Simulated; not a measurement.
All-electron atom: Cf in [Hg] 5f10 6p5 7s2 6f1 (not the ground configuration).

Method: scalar-relativistic Kohn-Sham, RPBE, spin-unpolarised, spherical densities, finite nucleus; Fermi nuclear charge, rms radius 5.84 fm (estimated from 0.836 A^(1/3) + 0.57 fm); computed with a radial shooting solver on a logarithmic mesh with Libxc functionals.

Energy parts (hartree):
| part | energy |
|---|---|
| total | -32912.7651 |
| kinetic | 39785.4425 |
| electron-nucleus | -84280.4404 |
| Hartree | 12112.6033 |
| exchange-correlation | -530.3704 |

Orbitals (lengths in bohr, moments of r in powers of bohr):
orbital,occ.,eigenvalue (hartree),<1/r>,<r^2>
1s,2,-4979.503,138.0,0.0002179
2s,2,-954.6609,32.58,0.003227
2p,6,-774.5402,26.21,0.002991
3s,2,-246.0810,11.94,0.02069
3p,6,-196.7970,10.17,0.02278
3d,10,-158.0663,9.355,0.01908
4s,2,-65.17238,5.229,0.09417
4p,6,-49.11119,4.521,0.1119
4d,10,-34.36238,4.080,0.1211
4f,14,-19.25695,3.742,0.1158
5s,2,-15.07297,2.406,0.3885
5p,6,-9.96419,2.053,0.4996
5d,10,-4.97771,1.720,0.6792
6s,2,-2.38704,1.022,1.878
6p,5,-1.19367,0.7933,2.982
5f,10,-0.47289,1.153,1.660
7s,2,-0.32309,0.3655,13.16
6d,0,-0.23970,0.4657,8.875
7p,0,-0.15003,0.2572,26.29
6f,1,-0.01593,0.06868,295.1

The highest occupied level is 6f at -0.433 eV. The configuration is held as typed, so some empty levels lie below it. The density falls to 0.001 e/bohr^3 at r = 4.76 bohr. The electron density at the nucleus is 1.15e+07 e/bohr^3 (large components only). Summed over all electrons, <r^2> = 371.3 bohr^2, which gives a Langevin (diamagnetic) susceptibility term of -294 x 10^-6 cm^3/mol.

Cost: the run behind this took 0.47 s of wall time on one thread (processor not recorded).
